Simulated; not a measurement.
All-electron atom: Db in [Hg] 5f14 6p5.75 6d3 7s2 7p0.25 (fractional occupations, a model configuration).

All-electron calculation, Dirac Kohn-Sham, PBEsol, spin-unpolarised, spherical densities, finite nucleus; open shells fill j = l - 1/2 first; Fermi nuclear charge, rms radius 5.96 fm (estimated from 0.836 A^(1/3) + 0.57 fm). Program: a radial shooting solver on a logarithmic mesh with Libxc functionals.

Energy parts (eV):
| part | energy |
|---|---|
| total | -1080561.42 |
| kinetic | 1444973.80 |
| electron-nucleus | -2902884.38 |
| Hartree | 393893.20 |
| exchange-correlation | -16544.04 |

Orbitals (lengths in bohr, moments of r in powers of bohr; r(90%) holds 90 % of the orbital's charge):
orbital  occ.  eigenvalue (eV)      <r^2>   <1/r>  r(90%)  small-component weight
1s1/2       2        -161026.4  0.0001760   159.1  0.0209                1.75e-01
2s1/2       2        -31726.77   0.002529   41.66  0.0729                4.24e-02
2p1/2       2        -30809.13   0.001674   41.90  0.0621                4.28e-02
2p3/2       4        -23241.57   0.002825   26.61  0.0784                3.38e-02
3s1/2       2        -8335.141    0.01653   14.85   0.177                1.48e-02
3p1/2       2        -7897.504    0.01458   14.81   0.169                1.48e-02
3p3/2       4        -6095.151    0.02056   10.74   0.199                1.22e-02
3d3/2       4        -5407.902    0.01516   10.65   0.177                1.21e-02
3d5/2       6        -5076.053    0.01671   9.960   0.185                1.15e-02
4s1/2       2        -2284.430    0.07482   6.356   0.368                5.65e-03
4p1/2       2        -2075.872    0.07320   6.262   0.367                5.57e-03
4p3/2       4        -1575.944    0.09808   4.871   0.424                4.54e-03
4d3/2       4        -1248.607    0.09435   4.702   0.423                4.32e-03
4d5/2       6        -1162.724     0.1017   4.458   0.438                4.09e-03
4f5/2       6        -731.4764    0.08962   4.233   0.425                3.74e-03
4f7/2       8        -706.9474    0.09293   4.141   0.433                3.65e-03
5s1/2       2        -547.4063     0.2982   2.913   0.727                2.04e-03
5p1/2       2        -458.0732     0.3138   2.805   0.750                1.94e-03
5p3/2       4        -322.6475     0.4206   2.264   0.869                1.53e-03
5d3/2       4        -192.1938     0.4943   2.049   0.955                1.30e-03
5d5/2       6        -172.4653     0.5362   1.948   0.996                1.21e-03
5f5/2       6         -25.2450     0.9427   1.485    1.38                7.47e-04
5f7/2       8         -21.9079      1.004   1.442    1.43                7.10e-04
6s1/2       2         -83.4949      1.385   1.229    1.58                5.22e-04
6p1/2       2         -55.0856      1.673   1.107    1.75                4.33e-04
6p3/2    3.75         -32.3748      2.505  0.8708    2.16                2.88e-04
6d3/2       3          -3.8666      6.863  0.5491    3.79                1.12e-04
6d5/2       0          -2.7155      8.541  0.4968    4.26                9.07e-05
7s1/2       2          -6.5197      10.98  0.4062    4.58                6.12e-05
7p1/2    0.25          -2.2246      20.26  0.3023    6.38                3.19e-05
7p3/2       0          -0.9914      36.83  0.2254    8.69                1.74e-05

The highest occupied level is 7p1/2 at -2.225 eV. The configuration is held as typed, so some empty levels lie below it. Summed over all electrons, <r^2> = 88.19 bohr^2, which gives a Langevin (diamagnetic) susceptibility term of -69.8 x 10^-6 cm^3/mol. The density falls to 0.001 e/bohr^3 at r = 4.91 bohr.

Run on one thread of a shared host, so times are rough (Arm Neoverse N1): 0.32 s of CPU time, 0.32 s wall, 15 iterations on 2440 mesh points.
